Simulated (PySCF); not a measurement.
Computed IR spectrum (relative IR intensity) of a molecule C₂H₅FO₂Si. Geometry optimised at PBE-D3(BJ)/def2-SVP. One conformer was computed; it need not be the lowest. Level of theory: PBE-D3(BJ)/def2-SVP (PySCF). Frequencies are harmonic and unscaled.

ν (cm⁻¹): 395 (w), 564 (vw), 605 (m), 624 (m), 860 (vs), 902 (w), 904 (w), 926 (w), 1009 (m), 1035 (vs), 1087 (s), 1120 (m), 1163 (m), 1337 (vw), 2179 (w), 2196 (m), 2200 (m), 2931 (m), 2990 (m) (against the strongest line: vs over 80 %, s over 45 %, m over 15 %, w over 4 %, vw less)

Question: Which structure fits?
A) FC1([SiH3])OCO1
B) C=C[Si](O)(O)F
C) F[SiH2]C1OCO1
D) CC(=O)O[SiH2]F

Answer: A, FC1([SiH3])OCO1
